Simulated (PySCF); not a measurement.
pyrrole (C4H5N), singlet, at a GFN2-xTB geometry; HF/6-31G*, ddCOSMO(dichloromethane) (PySCF).

The PySCF input:
```python
from pyscf import gto, scf, solvent

mol = gto.M(
    atom='''
H     0.02331855   -0.00569419    2.12133513
N     0.01225989   -0.00299376    1.11530690
C    -0.00104268    1.10746771    0.33287593
C     0.00829435   -1.10923850    0.32682311
C    -0.01369937    0.70723215   -0.97433836
C    -0.00776355   -0.70199109   -0.97818631
H    -0.00054049    2.09153871    0.75876769
H     0.01709616   -2.09558146    0.74733455
H    -0.02586159    1.34596924   -1.83515419
H    -0.01456440   -1.33609757   -1.84247771
''',
    basis='6-31g*',
    verbose=4,
)

mf = scf.RHF(mol)
mf = mf.ddCOSMO()
mf.with_solvent.eps = 8.93
mf.kernel()
```

It wrote (shortened):

```
PySCF version 2.14.0

[INPUT] verbose = 4
[INPUT] num. atoms = 10
[INPUT] num. electrons = 36
[INPUT] charge = 0
[INPUT] spin (= nelec alpha-beta = 2S) = 0
[INPUT] symmetry False subgroup None
[INPUT] Mole.unit = angstrom
[INPUT] Symbol           X                Y                Z      unit          X                Y                Z       unit  Magmom
[INPUT]  1 H      0.023318550000  -0.005694190000   2.121335130000 AA    0.044065673122  -0.010760459601   4.008742414119 Bohr   0.0
[INPUT]  2 N      0.012259890000  -0.002993760000   1.115306900000 AA    0.023167834417  -0.005657386483   2.107624585838 Bohr   0.0
[INPUT]  3 C     -0.001042680000   1.107467710000   0.332875930000 AA   -0.001970379636   2.092810663699   0.629044341160 Bohr   0.0
[INPUT]  4 C      0.008294350000  -1.109238500000   0.326823110000 AA    0.015674049881  -2.096156971823   0.617606169079 Bohr   0.0
[INPUT]  5 C     -0.013699370000   0.707232150000  -0.974338360000 AA   -0.025888057379   1.336475069987  -1.841232653058 Bohr   0.0
[INPUT]  6 C     -0.007763550000  -0.701991090000  -0.978186310000 AA   -0.014670983254  -1.326570901985  -1.848504224699 Bohr   0.0
[INPUT]  7 H     -0.000540490000   2.091538710000   0.758767690000 AA   -0.001021378073   3.952435340826   1.433863126269 Bohr   0.0
[INPUT]  8 H      0.017096160000  -2.095581460000   0.747334550000 AA    0.032307060182  -3.960075031116   1.412257622925 Bohr   0.0
[INPUT]  9 H     -0.025861590000   1.345969240000  -1.835154190000 AA   -0.048871322246   2.543513235689  -3.467938815448 Bohr   0.0
[INPUT] 10 H     -0.014564400000  -1.336097570000  -1.842477710000 AA   -0.027522727169  -2.524858482997  -3.481778262516 Bohr   0.0

nuclear repulsion = 162.312062745371
number of shells = 40
number of NR pGTOs = 155
number of NR cGTOs = 80
basis = 6-31g*
ecp = {}

******** <class 'pyscf.solvent._attach_solvent.ddCOSMORHF'> ********
method = ddCOSMORHF
initial guess = minao
damping factor = 0
level_shift factor = 0
DIIS = <class 'pyscf.scf.diis.CDIIS'>
diis_start_cycle = 1
diis_space = 8
diis_damp = 0
SCF conv_tol = 1e-09
SCF conv_tol_grad = None
SCF max_cycles = 50
direct_scf = True
direct_scf_tol = 1e-13
******** <class 'pyscf.solvent.ddcosmo.ddCOSMO'> ********
lebedev_order = 17 (110 grids per sphere)
lmax = 6
eta = 0.1
eps = 8.93
frozen = False
equilibrium_solvation = False
radial grids:
    Treutler-Ahlrichs [JCP 102, 346 (1995); DOI:10.1063/1.469408] (M4) radial grids

becke partition: Becke, JCP 88, 2547 (1988); DOI:10.1063/1.454033
pruning grids: <function nwchem_prune>
grids dens level: 3
symmetrized grids: False
atomic radii adjust function: <function treutler_atomic_radii_adjust>
Set gradient conv threshold to 3.16228e-05
Initial guess from minao.
tot grids = 119414
ddCOSMO E_diel = -8.6140980289078e-05
Solvent Energy = -8.6140980289078e-05
init E= -210.449475937366
  HOMO = -0.181424953573924  LUMO = 0.114258708252708  gap/eV = 8.04596
ddCOSMO E_diel = -0.00957289193193107
Solvent Energy = -0.00957289193193107
cycle= 1 E= -208.756961854353  delta_E= 1.69  |g|= 0.392  |ddm|= 3.04
  HOMO = -0.307392358201012  LUMO = 0.182471995481115  gap/eV = 13.32989
ddCOSMO E_diel = -0.0064997072578465
Solvent Energy = -0.0064997072578465
cycle= 2 E= -208.806129245205  delta_E= -0.0492  |g|= 0.155  |ddm|= 0.603
  HOMO = -0.295320621686576  LUMO = 0.204974630665053  gap/eV = 13.61373
ddCOSMO E_diel = -0.00747743044124988
Solvent Energy = -0.00747743044124988
cycle= 3 E= -208.811493894077  delta_E= -0.00536  |g|= 0.0708  |ddm|= 0.207
  HOMO = -0.294551836192982  LUMO = 0.202995827277983  gap/eV = 13.53896
ddCOSMO E_diel = -0.00706455814759538
Solvent Energy = -0.00706455814759538
cycle= 4 E= -208.812876566934  delta_E= -0.00138  |g|= 0.00598  |ddm|= 0.0892
  HOMO = -0.295439408026608  LUMO = 0.202122176881293  gap/eV = 13.53934
ddCOSMO E_diel = -0.00708540115550231
Solvent Energy = -0.00708540115550231
cycle= 5 E= -208.812896501713  delta_E= -1.99e-05  |g|= 0.00214  |ddm|= 0.0131
  HOMO = -0.295109986271412  LUMO = 0.202322706178541  gap/eV = 13.53583
ddCOSMO E_diel = -0.00708599489706224
Solvent Energy = -0.00708599489706224
cycle= 6 E= -208.812900349153  delta_E= -3.85e-06  |g|= 0.00113  |ddm|= 0.00476
  HOMO = -0.295136457005377  LUMO = 0.202335716266447  gap/eV = 13.53691
ddCOSMO E_diel = -0.00708411886204041
Solvent Energy = -0.00708411886204041
cycle= 7 E= -208.812901316005  delta_E= -9.67e-07  |g|= 0.000394  |ddm|= 0.00234
  HOMO = -0.295157714818041  LUMO = 0.202324718729139  gap/eV = 13.53719
ddCOSMO E_diel = -0.00708218609202024
Solvent Energy = -0.00708218609202024
cycle= 8 E= -208.812901514127  delta_E= -1.98e-07  |g|= 8.27e-05  |ddm|= 0.00145
  HOMO = -0.295147484950391  LUMO = 0.202335845870337  gap/eV = 13.53721
ddCOSMO E_diel = -0.00708118464671932
Solvent Energy = -0.00708118464671932
cycle= 9 E= -208.812901518776  delta_E= -4.65e-09  |g|= 2.83e-05  |ddm|= 0.00018
  HOMO = -0.295154226327952  LUMO = 0.20233113497736  gap/eV = 13.53727
ddCOSMO E_diel = -0.00708124428221514
Solvent Energy = -0.00708124428221514
cycle= 10 E= -208.812901519274  delta_E= -4.98e-10  |g|= 9.09e-06  |ddm|= 5.73e-05
  HOMO = -0.295153951801633  LUMO = 0.202331258783444  gap/eV = 13.53726
ddCOSMO E_diel = -0.00708121301116159
Solvent Energy = -0.00708121301116159
Extra cycle  E= -208.812901519316  delta_E= -4.21e-11  |g|= 3.65e-06  |ddm|= 1.6e-05
converged SCF energy = -208.812901519316
```
